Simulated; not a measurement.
The numbers below are computed, except where a source is named.
Q: Species: U10+. Configuration: [Hg] 6p2. Code: a radial shooting solver on a logarithmic mesh with Libxc functionals. Model: non-relativistic Kohn-Sham, LDA (Slater exchange, Perdew-Wang correlation), spin-unpolarised, spherical densities, point nucleus; relativity is left out, which matters for an element this heavy. Some entries of the table are withheld. Estimate them.

| orbital | occ. | eigenvalue (Ry) | r(max) (bohr) | <r^2> (bohr^2) |
|---|---|---|---|---|
| 1s | 2 | (1) | (2) | 0.0003612 |
| 2s | 2 | -1290.404 | 0.05908 | 0.005547 |
| 2p | 6 | -1249.056 | 0.04570 | 0.004071 |
| 3s | 2 | -333.1098 | 0.1597 | 0.03343 |
| 3p | 6 | -312.8334 | 0.1496 | 0.03049 |
| 3d | 10 | -274.8319 | 0.1165 | 0.02307 |
| 4s | 2 | -91.80786 | 0.3484 | 0.1505 |
| 4p | 6 | -82.45825 | (3) | 0.1510 |
| 4d | 10 | -64.99982 | (4) | 0.1499 |
| 4f | 14 | -40.82426 | 0.2817 | 0.1413 |
| 5s | 2 | -28.08595 | (5) | 0.6256 |
| 5p | 6 | -24.43033 | 0.7357 | 0.6784 |
| 5d | 10 | -17.99810 | 0.7879 | 0.8242 |
| 6s | 2 | -11.50634 | 1.428 | 2.400 |
| 5f | 0 | -10.46306 | 0.9325 | (6) |
| 6p | 2 | -10.19975 | 1.514 | 2.717 |
| 7s | 0 | -6.24679 | 2.555 | 6.981 |

A: 
(1) 1s eigenvalue (Ry): -7389.529
(2) 1s r(max) (bohr): 0.01092
(3) 4p r(max) (bohr): 0.3450
(4) 4d r(max) (bohr): 0.3323
(5) 5s r(max) (bohr): 0.7145
(6) 5f <r^2> (bohr^2): 1.313

The run behind this took 0.17 s on one thread (processor not recorded).
